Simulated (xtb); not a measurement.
xtb input (GFN1-xTB):

```bash
xtb mol.xyz --gfn 1 --sp --chrg -1 --uhf 0
```
mol.xyz:
```
4

Te    -0.01161377    -0.05806005     0.29664959
F      0.40269439     1.65596319    -0.79263972
N     -0.25377935    -1.49297415    -1.00422763
H     -1.24387820    -1.43372680    -1.26242809
```

Output:

```
-----------------------------------------------------------
     |                   =====================                   |
     |                           x T B                           |
     |                   =====================                   |
     |                         S. Grimme                         |
     |          Mulliken Center for Theoretical Chemistry        |
     |                    University of Bonn                     |
      -----------------------------------------------------------

   xtb is free software: you can redistribute it and/or modify it under
   the terms of the GNU Lesser General Public License as published by
   the Free Software Foundation, either version 3 of the License, or
   (at your option) any later version.

   xtb is distributed in the hope that it will be useful,
   but WITHOUT ANY WARRANTY; without even the implied warranty of
   MERCHANTABILITY or FITNESS FOR A PARTICULAR PURPOSE.  See the
   GNU Lesser General Public License for more details.

   Cite this work as:
   * C. Bannwarth, E. Caldeweyher, S. Ehlert, A. Hansen, P. Pracht,
     J. Seibert, S. Spicher, S. Grimme, WIREs Comput. Mol. Sci., 2020, 11,
     e01493. DOI: 10.1002/wcms.1493

   for GFN2-xTB:
   * C. Bannwarth, S. Ehlert and S. Grimme., J. Chem. Theory Comput., 2019,
     15, 1652-1671. DOI: 10.1021/acs.jctc.8b01176
   for GFN1-xTB:
   * S. Grimme, C. Bannwarth, P. Shushkov, J. Chem. Theory Comput., 2017,
     13, 1989-2009. DOI: 10.1021/acs.jctc.7b00118
   for GFN0-xTB:
   * P. Pracht, E. Caldeweyher, S. Ehlert, S. Grimme, ChemRxiv, 2019, preprint.
     DOI: 10.26434/chemrxiv.8326202.v1
   for GFN-FF:
   * S. Spicher and S. Grimme, Angew. Chem. Int. Ed., 2020, 59, 15665-15673.
     DOI: 10.1002/anie.202004239

   for ALPB and GBSA implicit solvation:
   * S. Ehlert, M. Stahn, S. Spicher, S. Grimme, J. Chem. Theory Comput.,
     2021, 17, 4250-4261. DOI: 10.1021/acs.jctc.1c00471

   for ddCOSMO and CPCM-X implicit solvation:
   * M. Stahn, S. Ehlert, S. Grimme, J. Phys. Chem. A,
     2023, XX, XXXX-XXXX. DOI: 10.1021/acs.jpca.3c04382

   for DFT-D4:
   * E. Caldeweyher, C. Bannwarth and S. Grimme, J. Chem. Phys., 2017,
     147, 034112. DOI: 10.1063/1.4993215
   * E. Caldeweyher, S. Ehlert, A. Hansen, H. Neugebauer, S. Spicher,
     C. Bannwarth and S. Grimme, J. Chem. Phys., 2019, 150, 154122.
     DOI: 10.1063/1.5090222
   * E. Caldeweyher, J.-M. Mewes, S. Ehlert and S. Grimme, Phys. Chem. Chem. Phys.
     2020, 22, 8499-8512. DOI: 10.1039/D0CP00502A

   for sTDA-xTB:
   * S. Grimme and C. Bannwarth, J. Chem. Phys., 2016, 145, 054103.
     DOI: 10.1063/1.4959605

   in the mass-spec context:
   * V. Asgeirsson, C. Bauer and S. Grimme, Chem. Sci., 2017, 8, 4879.
     DOI: 10.1039/c7sc00601b
   * J. Koopman and S. Grimme, ACS Omega 2019, 4, 12, 15120-15133.
     DOI: 10.1021/acsomega.9b02011

   for metadynamics refer to:
   * S. Grimme, J. Chem. Theory Comput., 2019, 155, 2847-2862
     DOI: 10.1021/acs.jctc.9b00143

   for SPH calculations refer to:
   * S. Spicher and S. Grimme, J. Chem. Theory Comput., 2021, 17, 1701-1714
     DOI: 10.1021/acs.jctc.0c01306

   for ONIOM refer to:
   * C. Plett, A. Katbashev, S. Ehlert, S. Grimme, M. Bursch,
     Phys. Chem. Chem. Phys., 2023, 25, 17860-17868. DOI: 10.1039/D3CP02178E

   for DIPRO refer to:
   * J. Kohn, N. Gildemeister, S. Grimme, D. Fazzi, A. Hansen,
     J. Chem. Phys., 2023, just accepted.

   for PTB refer to:
   * S. Grimme, M. Mueller, A. Hansen, J. Chem. Phys., 2023, 158, 124111.
     DOI: 10.1063/5.0137838

   with help from (in alphabetical order)
   P. Atkinson, C. Bannwarth, F. Bohle, G. Brandenburg, E. Caldeweyher
   M. Checinski, S. Dohm, S. Ehlert, S. Ehrlich, I. Gerasimov, C. Hölzer
   A. Katbashev, J. Kohn, J. Koopman, C. Lavigne, S. Lehtola, F. März, M. Müller,
   F. Musil, H. Neugebauer, J. Pisarek, C. Plett, P. Pracht, F. Pultar,
   J. Seibert, P. Shushkov, S. Spicher, M. Stahn, M. Steiner, T. Strunk,
   J. Stückrath, T. Rose, and J. Unsleber

   ID    Z sym.   atoms
    1   52 Te     1
    2    9 F      2
    3    7 N      3
    4    1 H      4

           -------------------------------------------------
          |                Calculation Setup                |
           -------------------------------------------------

           -------------------------------------------------
          |                 G F N 1 - x T B                 |
           -------------------------------------------------

        Reference                      10.1021/acs.jctc.7b00118
      * Hamiltonian:
        H0-scaling (s, p, d)           1.850000    2.250000    2.000000
        zeta-weighting                 0.000000
      * Dispersion:
        s8                             2.400000
        a1                             0.630000
        a2                             5.000000
        s9                             0.000000
      * Repulsion:
        kExp                           1.500000
        rExp                           1.000000
      * Coulomb:
        alpha                          2.000000
        third order                    atomic
        anisotropic                    false
      * Halogen bond correction:
        rad-scale                      1.300000
        damping                        0.440000

          ...................................................
          :                      SETUP                      :
          :.................................................:
          :  # basis functions                  20          :
          :  # atomic orbitals                  19          :
          :  # shells                            9          :
          :  # electrons                        20          :
          :  # halogen bonds                     0          :
          :  max. iterations                   250          :
          :  Hamiltonian                  GFN1-xTB          :
          :  restarted?                      false          :
          :  GBSA solvation                  false          :
          :  PC potential                    false          :
          :  electronic temp.          300.0000000     K    :
          :  accuracy                    1.0000000          :
          :  -> integral cutoff          0.2500000E+02      :
          :  -> integral neglect         0.1000000E-07      :
          :  -> SCF convergence          0.1000000E-05 Eh   :
          :  -> wf. convergence          0.2000000E-04 e    :
          :  Broyden damping             0.4000000          :
          :  net charge                         -1          :
          :  unpaired electrons                  0          :
          ...................................................

 iter      E             dE          RMSdq      gap      omega  full diag
   1    -12.8488360 -0.128488E+02  0.566E+00    2.23       0.0  T
   2    -12.8505290 -0.169303E-02  0.286E+00    2.29       1.0  T
   3    -12.8428165  0.771255E-02  0.213E+00    2.25       1.0  T
   4    -12.8522298 -0.941335E-02  0.141E-01    2.28       1.0  T
   5    -12.8522431 -0.132993E-04  0.424E-02    2.28       1.2  T
   6    -12.8522458 -0.268171E-05  0.164E-03    2.28      30.4  T
   7    -12.8522458  0.380865E-09  0.408E-04    2.28     122.6  T
   8    -12.8522458 -0.411415E-09  0.188E-05    2.28    2654.0  T
   9    -12.8522458 -0.140332E-11  0.947E-07    2.28   52779.6  T

   *** convergence criteria satisfied after 9 iterations ***

         #    Occupation            Energy/Eh            Energy/eV
      -------------------------------------------------------------
         1        2.0000           -0.8957476             -24.3745
       ...           ...                  ...                  ...
         4        2.0000           -0.2684164              -7.3040
         5        2.0000           -0.2545265              -6.9260
         6        2.0000           -0.2496630              -6.7937
         7        2.0000           -0.2395580              -6.5187
         8        2.0000           -0.1792674              -4.8781
         9        2.0000           -0.1477514              -4.0205
        10        2.0000           -0.1212008              -3.2980 (HOMO)
        11                         -0.0374216              -1.0183 (LUMO)
        12                          0.0393231               1.0700
        13                          0.1611499               4.3851
        14                          0.2273325               6.1860
        15                          0.2571224               6.9967
       ...                                ...                  ...
        19                          0.8173012              22.2399
      -------------------------------------------------------------
                  HL-Gap            0.0837793 Eh            2.2797 eV
             Fermi-level           -0.0793112 Eh           -2.1582 eV

 SCC (total)                   0 d,  0 h,  0 min,  0.005 sec
 SCC setup                      ...        0 min,  0.000 sec (  2.675%)
 Dispersion                     ...        0 min,  0.000 sec (  1.487%)
 classical contributions        ...        0 min,  0.000 sec (  0.663%)
 integral evaluation            ...        0 min,  0.001 sec ( 24.640%)
 iterations                     ...        0 min,  0.002 sec ( 39.297%)
 molecular gradient             ...        0 min,  0.001 sec ( 25.743%)
 printout                       ...        0 min,  0.000 sec (  5.194%)

         :::::::::::::::::::::::::::::::::::::::::::::::::::::
         ::                     SUMMARY                     ::
         :::::::::::::::::::::::::::::::::::::::::::::::::::::
         :: total energy             -12.828737253918 Eh    ::
         :: gradient norm              0.028031977269 Eh/a0 ::
         :: HOMO-LUMO gap              2.279749790596 eV    ::
         ::.................................................::
         :: SCC energy               -12.852245785159 Eh    ::
         :: -> electrostatic           0.191962821221 Eh    ::
         :: repulsion energy           0.024349587240 Eh    ::
         :: dispersion energy         -0.000841055999 Eh    ::
         :: halogen bond corr.         0.000000000000 Eh    ::
         :: add. restraining           0.000000000000 Eh    ::
         :: total charge              -1.000000000000 e     ::
         :::::::::::::::::::::::::::::::::::::::::::::::::::::

           -------------------------------------------------
          |                Property Printout                |
           -------------------------------------------------

    * Orbital Energies and Occupations

         #    Occupation            Energy/Eh            Energy/eV
      -------------------------------------------------------------
         1        2.0000           -0.8957476             -24.3745
         2        2.0000           -0.5202133             -14.1557
         3        2.0000           -0.4471086             -12.1664
         4        2.0000           -0.2684164              -7.3040
         5        2.0000           -0.2545265              -6.9260
         6        2.0000           -0.2496630              -6.7937
         7        2.0000           -0.2395580              -6.5187
         8        2.0000           -0.1792674              -4.8781
         9        2.0000           -0.1477514              -4.0205
        10        2.0000           -0.1212008              -3.2980 (HOMO)
        11                         -0.0374216              -1.0183 (LUMO)
        12                          0.0393231               1.0700
        13                          0.1611499               4.3851
        14                          0.2273325               6.1860
        15                          0.2571224               6.9967
        16                          0.2696111               7.3365
        17                          0.3636522               9.8955
Note: The following floating-point exceptions are signalling: IEEE_UNDERFLOW_FLAG IEEE_DENORMAL
normal termination of xtb
        18                          0.5856122              15.9353
        19                          0.8173012              22.2399
      -------------------------------------------------------------
                  HL-Gap            0.0837793 Eh            2.2797 eV
             Fermi-level           -0.0793112 Eh           -2.1582 eV

  Mulliken/CM5 charges         n(s)   n(p)   n(d)
     1Te    0.00558  0.13559   1.987  3.691  0.317
     2F    -0.48644 -0.51315   1.892  5.595  0.000
     3N    -0.63007 -0.91596   1.615  4.015  0.000
     4H     0.11093  0.29353   0.889  0.000  0.000

Wiberg/Mayer (AO) data.
largest (>0.10) Wiberg bond orders for each atom

 ---------------------------------------------------------------------------
     #   Z sym  total        # sym  WBO       # sym  WBO       # sym  WBO
 ---------------------------------------------------------------------------
     1  52 Te   2.494 --     3 N    1.725     2 F    0.754
     2   9 F    0.865 --     1 Te   0.754     3 N    0.110
     3   7 N    2.839 --     1 Te   1.725     4 H    1.004     2 F    0.110
     4   1 H    1.020 --     3 N    1.004
 ---------------------------------------------------------------------------

Topologies differ in total number of bonds
Writing topology from bond orders to xtbtopo.mol

 dipole moment from electron density (au)
     X       Y       Z
  -0.7900   0.2054   1.9633  total (Debye):    5.404

           -------------------------------------------------
          | TOTAL ENERGY              -12.828737253918 Eh   |
          | GRADIENT NORM               0.028031977269 Eh/α |
          | HOMO-LUMO GAP               2.279749790596 eV   |
           -------------------------------------------------

------------------------------------------------------------------------
------------------------------------------------------------------------
 total:
 SCF:
```
